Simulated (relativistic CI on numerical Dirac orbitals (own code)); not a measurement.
Inner-shell lines of Er³⁶⁺

Computed by Dirac-Coulomb-Breit CI, KLI orbitals optimised for each configuration, model QED (radiative potential, 1s self-energy scaled to tabulated hydrogen-like ionisation energies), unscaled Slater integrals (own radial code, finite nucleus).

Configuration list (outside the closed core [Ar]): 3d10.4s2.4p2, 3d9.4s2.4p3, 3d9.4s2.4p2.4f, 3d9.4s2.4p2.5p, 3d9.4s.4p4, 3d10.4s.4p3. Levels of other configurations are missing.

The table holds the strongest lines. The upper levels have an inner-shell vacancy. Auger decay, open to those above the ionisation limit, is not computed, and radiative decays to configurations outside the model are missing too. Absolute energies can be off by a few tenths of a per cent, so close lines can change order. LS names give the leading component, which can be well under half, for lower levels too. Brackets number the levels in order of energy.

| λ (Å) | Upper | Lower | A (s⁻¹) | gA (s⁻¹) |
| --- | --- | --- | --- | --- |
| 9.4244 | 3d9.4s2.4p3 3D°_3 [32] | 3d10.4s2.4p2 1D_2 [3] | 5.34e+12 | 3.74e+13 |
| 9.40115 | 3d9.4s2.4p3 3D°_3 [46] | 3d10.4s2.4p2 3P_2 [4] | 5.21e+12 | 3.64e+13 |
| 7.60782 | 3d9.4s2.4p2.4f 3D°_1 [119] | 3d10.4s2.4p2 3P_0 [1] | 5.29e+13 | 1.59e+14 |
| 7.60329 | 3d9.4s2.4p2.4f 3D°_3 [332] | 3d10.4s2.4p2 3P_2 [4] | 8.63e+12 | 6.04e+13 |
| 7.60302 | 3d9.4s2.4p2.4f 3P°_1 [208] | 3d10.4s2.4p2 3P_1 [2] | 4.46e+13 | 1.34e+14 |
| 7.60276 | 3d9.4s2.4p2.4f 3F°_2 [213] | 3d10.4s2.4p2 1D_2 [3] | 5.10e+13 | 2.55e+14 |
| 7.5994 | 3d9.4s2.4p2.4f 3F°_2 [333] | 3d10.4s2.4p2 3P_2 [4] | 1.34e+13 | 6.72e+13 |
| 7.5991 | 3d9.4s2.4p2.4f 3G°_3 [214] | 3d10.4s2.4p2 1D_2 [3] | 4.93e+13 | 3.45e+14 |
| 7.59551 | 3d9.4s2.4p2.4f 3D°_2 [211] | 3d10.4s2.4p2 3P_1 [2] | 3.96e+13 | 1.98e+14 |
| 7.59407 | 3d9.4s2.4p2.4f 3P°_1 [215] | 3d10.4s2.4p2 1D_2 [3] | 5.52e+13 | 1.65e+14 |
| 7.59259 | 3d9.4s2.4p2.4f 3F°_3 [335] | 3d10.4s2.4p2 3P_2 [4] | 4.70e+13 | 3.29e+14 |
| 7.59224 | 3d9.4s2.4p2.4f 3P°_1 [336] | 3d10.4s2.4p2 3P_2 [4] | 5.05e+13 | 1.51e+14 |
| 7.59177 | 3d9.4s2.4p2.4f 3D°_1 [341] | 3d10.4s2.4p2 1S_0 [5] | 5.08e+13 | 1.53e+14 |
| 7.59156 | 3d9.4s2.4p2.4f 5D°_0 [212] | 3d10.4s2.4p2 3P_1 [2] | 4.92e+13 | 4.92e+13 |
| 7.58767 | 3d9.4s2.4p2.4f 3D°_2 [339] | 3d10.4s2.4p2 3P_2 [4] | 3.61e+13 | 1.80e+14 |
| 7.39453 | 3d9.4s2.4p2.4f 3D°_2 [294] | 3d10.4s2.4p2 1D_2 [3] | 4.35e+13 | 2.17e+14 |
| 7.38471 | 3d9.4s2.4p2.4f 3D°_1 [182] | 3d10.4s2.4p2 3P_0 [1] | 1.11e+14 | 3.32e+14 |
| 7.38253 | 3d9.4s2.4p2.4f 3D°_1 [185] | 3d10.4s2.4p2 3P_0 [1] | 1.28e+14 | 3.85e+14 |
| 7.38099 | 3d9.4s2.4p2.4f 3D°_1 [287] | 3d10.4s2.4p2 3P_1 [2] | 2.39e+14 | 7.17e+14 |
| 7.38019 | 3d9.4s2.4p2.4f 3F°_3 [306] | 3d10.4s2.4p2 1D_2 [3] | 4.24e+13 | 2.97e+14 |
| 7.37938 | 3d9.4s2.4p2.4f 3P°_2 [289] | 3d10.4s2.4p2 3P_1 [2] | 1.08e+13 | 5.40e+13 |
| 7.3782 | 3d9.4s2.4p2.4f 1F°_3 [309] | 3d10.4s2.4p2 1D_2 [3] | 1.83e+14 | 1.28e+15 |
| 7.37625 | 3d9.4s2.4p2.4f 3P°_2 [310] | 3d10.4s2.4p2 1D_2 [3] | 4.01e+13 | 2.01e+14 |
| 7.37621 | 3d9.4s2.4p2.4f 3P°_0 [293] | 3d10.4s2.4p2 3P_1 [2] | 2.45e+14 | 2.45e+14 |
| 7.3761 | 3d9.4s2.4p2.4f 3D°_2 [294] | 3d10.4s2.4p2 3P_1 [2] | 1.83e+14 | 9.16e+14 |
| 7.37432 | 3d9.4s2.4p2.4f 1D°_2 [312] | 3d10.4s2.4p2 1D_2 [3] | 1.65e+14 | 8.23e+14 |
| 7.37106 | 3d9.4s2.4p2.4f 3P°_1 [314] | 3d10.4s2.4p2 1D_2 [3] | 2.14e+13 | 6.43e+13 |
| 7.37103 | 3d9.4s2.4p2.4f 1P°_1 [384] | 3d10.4s2.4p2 3P_2 [4] | 2.52e+14 | 7.57e+14 |
| 7.36964 | 3d9.4s2.4p2.4f 3D°_3 [385] | 3d10.4s2.4p2 3P_2 [4] | 2.34e+14 | 1.64e+15 |
| 7.36932 | 3d9.4s2.4p2.4f 3D°_3 [315] | 3d10.4s2.4p2 1D_2 [3] | 9.38e+12 | 6.56e+13 |
| 7.36878 | 3d9.4s2.4p2.4f 3P°_2 [386] | 3d10.4s2.4p2 3P_2 [4] | 2.42e+14 | 1.21e+15 |
| 7.36877 | 3d9.4s2.4p2.4f 1P°_1 [316] | 3d10.4s2.4p2 1D_2 [3] | 1.58e+14 | 4.75e+14 |
| 7.3682 | 3d9.4s2.4p2.4f 1P°_1 [387] | 3d10.4s2.4p2 1S_0 [5] | 2.37e+14 | 7.10e+14 |
| 7.36721 | 3d9.4s2.4p2.4f 3P°_1 [317] | 3d10.4s2.4p2 1D_2 [3] | 7.26e+13 | 2.18e+14 |
| 7.35599 | 3d9.4s2.4p2.4f 1D°_2 [312] | 3d10.4s2.4p2 3P_1 [2] | 2.99e+13 | 1.50e+14 |

Run time: the calculation behind this took 2.3 s of wall time on one thread (processor not recorded).
